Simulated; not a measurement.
Reactions of C4H7FO, SMILES `CCC(O)=CF`.

Isolated molecules relaxed with PBE0-D4/def2-TZVP; ΔE leaves out vibrations. CBS: MP2 limit from def2 TZ/QZ plus the TZ coupled-cluster correction, frozen cores. This one scheme is used for every species. Double bonds are as drawn, so ΔE can hold a change between cis and trans. DFT in def2-TZVPP. B3LYP here is the variant with VWN-RPA as its local correlation; programs differ in this. Each species was taken in one conformer, which may not be the lowest.

| reaction | HF/CBS(def2) (kcal/mol) | B3LYP-D4 (kcal/mol) |
| --- | --- | --- |
| `CC/C(O)=C/F` + H₂O → `OC(O)=CF` + ethane | 5.7 | 7.6 |
| `CC/C(O)=C/F` + `C=CC(=O)O` → `C=CC(=O)OCC` + `O/C=C\F` | 10.8 | 11.2 |
| `CC/C(O)=C/F` + `C[NH][AlH2]` → `CC[N](C)[AlH2]` + `O/C=C\F` | 13.4 | 11.1 |
| `CC/C(O)=C/F` + `CCC=O` → `CCC(=O)/C=C(\O)CC` + H–F | -23.6 | -32.8 |

Give the CCSD(T)/CBS values in the same order. (Best estimate.)

Computed: 11.2, 12.4, 11.5, -33.9 kcal/mol.

Largest T1 diagnostic: 0.015, for `C=CC(=O)O`.

Wall-clock times of runs on species here: PBE0-D4/def2-TZVP vibrational analysis (10 runs), 0.8 s to 3.7 min each. They ran on 2 to 4 threads of various AMD EPYC, Arm Neoverse and Intel Xeon processors (where recorded). Some shared hosts; development build.
